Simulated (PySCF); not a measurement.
Mean polarisability (bohr³) of eight silicon and germanium compounds: PBE beside PBE0, computed with PySCF for isolated molecules in the bases named; differences from unrounded values. The eight are the first of their class met in an unordered collection, after screening for sound electronic states; none was chosen by its value. Each molecule has one DFT geometry for both levels.

| molecule | basis | PBE0 | PBE | difference |
|---|---|---|---|---|
| CH4ClGeNSi, SMILES Cl[Si@H]1N=[CH][GeH2]1 | def2-TZVP | 86.0 | 89.0 | 3.0 |
| C₃H₆GeO, SMILES C#CC[O][GeH3] | def2-TZVP | 68.3 | 71.1 | 2.9 |
| CH5F2NSi2, SMILES F[SiH2]/C=N/[SiH2]F | def2-TZVP | 69.1 | 72.9 | 3.9 |
| C₃H₇ClSi, SMILES C1(CC1)[SiH2]Cl | def2-TZVP | 71.6 | 73.9 | 2.3 |
| C₃H₇ClSi, SMILES [SiH3]C/C=C\Cl | def2-TZVP | 76.1 | 78.6 | 2.4 |
| BH6NO2Si, SMILES [SiH2](B(O)O)N | def2-TZVP | 56.6 | 59.6 | 3.0 |
| CH₅FN₂Si₂, SMILES F[Si@@H]1C=N[SiH2]N1 | def2-TZVP | 70.4 | 73.9 | 3.5 |
| C₂H₅FSi₂, SMILES C#C[Si@@H](F)[SiH3] | def2-TZVP | 75.5 | 78.4 | 3.0 |

PBE lies below PBE0 in 0 and above it in 8 of the eight; the mean signed difference is 3.0 and the largest 3.9 bohr³.
